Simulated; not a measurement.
Candidate structures and what became of them. Al(Me)2(OH), drawn as [CH3][Al]([CH3])[OH]. Multiplicity 1 throughout.

Each start was first relaxed at a cheaper level, as named. Atoms are numbered as in the pre-relaxed start A:

```xyz
11

Al     0.3499    -0.0206     0.2090
C     -1.0695    -1.3817     0.2316
H     -1.2717    -1.7542    -0.7860
H     -2.0172    -0.9526     0.5963
H     -0.8332    -2.2504     0.8634
C      0.2825     1.6398    -0.8278
H      0.3865     2.5176    -0.1707
H     -0.6536     1.7514    -1.3940
H      1.1172     1.6878    -1.5451
O      1.7877    -0.2252     1.1385
H      1.9211    -1.0119     1.6848
```
Charge 0, spin multiplicity 1.

Method: frozen-core MP2/def2-TZVP, restricted as run.

```json
[
 {"": "A", "start": "torsions set: C2-Al1-C6-H7 = 120 deg, C6-Al1-C2-H3 = 60 deg; pre-relaxed with PBE/def2-TZVP", "first stationary point": "probably a shallow saddle point (Cs; mode on H; against the end: another conformation, C–Al–C–H torsions 2/58/60/119/123/179° against 41/50/69/77/162/171°)", "final structure": "same bonds", "point group; torsions C2-Al1-C6-H7, C6-Al1-C2-H3 (°)": "C1; 69, 77", "ΔE (kcal/mol)": "0.0"},
 {"": "B", "start": "torsions set: C2-Al1-C6-H7 = 120 deg, C6-Al1-C2-H3 = 0 deg; pre-relaxed with PBE/def2-TZVP", "first stationary point": "saddle of order 1 or more (Cs; mode on H; against the end: another conformation, H–C–Al–O torsions 57/58/60/61/178/179° against 7/36/83/113/129/158°)", "final structure": "same bonds", "point group; torsions C2-Al1-C6-H7, C6-Al1-C2-H3 (°)": "C1; 68, -22", "ΔE (kcal/mol)": "0.0"},
 {"": "C", "start": "reference geometry (rough xTB geometry); pre-relaxed with PBE/def2-TZVP", "first stationary point": "very flat minimum", "final structure": "same bonds", "point group; torsions C2-Al1-C6-H7, C6-Al1-C2-H3 (°)": "C1; -174, 93", "ΔE (kcal/mol)": "0.0"},
 {"": "D", "start": "flat 2D drawing taken as the geometry; pre-relaxed with PBE/def2-TZVP", "first stationary point": "minimum", "final structure": "same bonds", "point group; torsions C2-Al1-C6-H7, C6-Al1-C2-H3 (°)": "C1; 81, 68", "ΔE (kcal/mol)": "0.0"}
]
```

A symmetric start tends to keep its symmetry and may stop on a saddle point; such points were followed down their imaginary modes. ΔE is the electronic energy of the final structure above the lowest one found. Bonds are judged by distance (1.2 times the sum of covalent radii, 1.32 for bridging hydrogen, 1.5 where pieces are held stiffly; atoms across a flat four-ring of two O, N, S or halogen bridges, and doubly bridged s-block atoms, are not joined). These are local relaxations, not a global search.
D: The run left the plane of its flat start without a push: numerical noise or an electronic solution of lower symmetry broke it.
